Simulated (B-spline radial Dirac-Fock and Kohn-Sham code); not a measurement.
Scattering functions of Fr⁵⁸⁺

System: the Fr⁵⁸⁺ ion, configuration [Ar] 3d10 4s1.

The run's input, task.json:

```json
{"items": [{
  "Z": 87,
  "q": 58,
  "cfg": [[1, 0, 2], [2, 0, 2], [2, 1, 6], [3, 0, 2], [3, 1, 6], [3, 2, 10], [4, 0, 1]],
  "A": 223,
  "rrms": 5.6951,
  "do": ["scatter"],
  "s": [0.0, 0.05, 0.1, 0.15, 0.2, 0.25, 0.3, 0.35, 0.4, 0.45, 0.5, 0.6, 0.7, 0.8, 0.9, 1.0, 1.1, 1.2, 1.4, 1.6, 1.8, 2.0, 2.5, 3.0, 3.5, 4.0, 5.0, 6.0],
  "pz": [0, 0.1, 0.2, 0.3, 0.4, 0.5, 0.6, 0.8, 1.0, 1.2, 1.4, 1.6, 1.8, 2.0, 2.5, 3.0, 4.0, 5.0, 7.0, 10.0, 15.0, 20.0, 30.0, 40.0, 60.0, 100.0],
  "hv_scatter": [2000, 8047.8, 10000, 17479.3, 20000, 30000, 50000, 200000]
}]}
```

Run with: `python xray_run.py task.json out`

Model: Dirac-Fock orbitals of the configuration average with a finite nucleus. Program: a radial atomic solver. f₀ is the Fourier transform of the spherical electron density, S the Waller-Hartree incoherent function, and s = sin θ/λ.

```
s (Å⁻¹)      f₀       S
      0  29.000   0.000
   0.05  28.989   0.011
    0.1  28.955   0.046
   0.15  28.899   0.103
    0.2  28.821   0.182
   0.25  28.721   0.282
    0.3  28.600   0.402
   0.35  28.458   0.542
    0.4  28.295   0.700
   0.45  28.113   0.875
    0.5  27.911   1.066
    0.6  27.454   1.488
    0.7  26.929   1.956
    0.8  26.345   2.460
    0.9  25.708   2.990
      1  25.026   3.540
    1.1  24.308   4.102
    1.2  23.560   4.674
    1.4  22.006   5.831
    1.6  20.417   6.993
    1.8  18.839   8.143
      2  17.307   9.268
    2.5  13.834  11.875
      3  11.022  14.111
    3.5   8.907  16.008
      4   7.406  17.631
      5   5.689  20.224
      6   4.807  22.140
```

f₀ starts at the number of electrons, 29, and has fallen to half at s ≈ 2.40 Å⁻¹. The sum of ⟨r²⟩ over the electrons is 0.6105 bohr².

Values without a named source are computed, but for edge energies of neutral atoms, which are taken from tables.
